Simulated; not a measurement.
The technetium ion Tc2+, 41 electrons, occupied as [Kr] 4d(up 4.5, down 0.5) (fractional occupations, a model configuration). Method: scalar-relativistic Kohn-Sham, BLYP, spin-polarised, spherical densities, finite nucleus; Fermi nuclear charge, rms radius 4.4112 fm; computed with a radial shooting solver on a logarithmic mesh with Libxc functionals.

X-ray form factor f0, the Fourier transform of the density (f0(0) = 41):

| sin(theta)/lambda (1/angstrom) | f0 (electrons) |
|---|---|
| 0.05 | 40.437 |
| 0.1 | 38.880 |
| 0.15 | 36.652 |
| 0.2 | 34.120 |
| 0.25 | 31.576 |
| 0.3 | 29.200 |
| 0.4 | 25.229 |
| 0.5 | 22.260 |
| 0.6 | 19.995 |
| 0.8 | 16.467 |
| 1 | 13.461 |
| 1.25 | 10.353 |
| 1.5 | 8.164 |
| 2 | 5.946 |

Cost: the calculation behind this took 0.19 s (wall time) on one thread (processor not recorded).
